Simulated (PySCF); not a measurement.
Molecule: `[O](C(C)(C)C)[GaH2]`, C4H11GaO.

Structure with atom numbers: `[CH3:1][C:2]([CH3:3])([CH3:4])[O:5][GaH2:6]`. Each H is labelled by its parent atom.

Geometry PBE0-D3(BJ)/def2-SVP throughout; GIAO in PySCF 2.14.0 with density-fitted response routines, gas phase, one conformer, non-relativistic; equivalent atoms averaged; functional PBE0.

(1) How do the shifts δ (against TMS, H2O, GaH4- at the same level) depend on the basis set? (ppm; last column core-seconds on shared hosts with different chips, so compare them loosely)

(2) Which nucleus moves most, in ppm?

(3) Taking the largest basis, def2-TZVP (269 functions), as the yardstick, rank the others by their worst heavy-atom deviation.

Answers

(1) 
| basis set | functions | C2 | C1/C3/C4 | O5 | Ga6 | H(C1)/H(C3)/H(C4) | H(Ga6) | core-s |
| --- | --- | --- | --- | --- | --- | --- | --- | --- |
| STO-3G | 54 | 240.4 | 98.7 | 3932.6 | 105886.2 | 37.53 | -49.51 | 6 |
| pcSseg-0 | 92 | 75.1 | 39.1 | 228.3 | 380.7 | 1.59 | 6.29 | 9 |
| 6-31G | 94 | 71.1 | 35.4 | 208.2 | 319.7 | 1.50 | 6.40 | 9.4 |
| 6-31G* | 124 | 69.3 | 33.9 | 202.4 | 300.2 | 1.29 | 6.23 | 14 |
| cc-pVDZ | 152 | 72.9 | 35.4 | 220.5 | 310.9 | 1.26 | 5.69 | 18 |
| def2-SVP | 157 | 69.4 | 34.6 | 213.4 | 322.3 | 1.23 | 5.62 | 18 |
| pcSseg-1 | 181 | 73.5 | 35.5 | 223.5 | 354.6 | 1.31 | 5.44 | 26 |
| aug-cc-pVDZ | 250 | 72.6 | 33.5 | 209.2 | 305.7 | 1.30 | 5.82 | 44 |
| def2-TZVP | 269 | 74.8 | 35.0 | 220.4 | 342.2 | 1.24 | 5.70 | 45 |

(2) Ga6 (Ga bonded to O, 2 H): from 300.2 ppm with 6-31G* to 105886.2 ppm with STO-3G. The smallest spread is 36.30 ppm, at H(C1)/H(C3)/H(C4). Proton shifts span only some 12 ppm, so a few tenths of a ppm matter as much there as several ppm in carbon.

(3) pcSseg-1 12.4 ppm (181 functions), def2-SVP 19.9 ppm (157 functions), 6-31G 22.5 ppm (94 functions), cc-pVDZ 31.3 ppm (152 functions), aug-cc-pVDZ 36.6 ppm (250 functions), pcSseg-0 38.5 ppm (92 functions), 6-31G* 42.0 ppm (124 functions), STO-3G 105544.0 ppm (54 functions).

Relativistic effects, spin–orbit coupling among them, are left out; they matter for Ga and for the light atoms bonded to it.

A small basis that lands close on one nucleus may do so by chance; judge by the trend and by all nuclei.
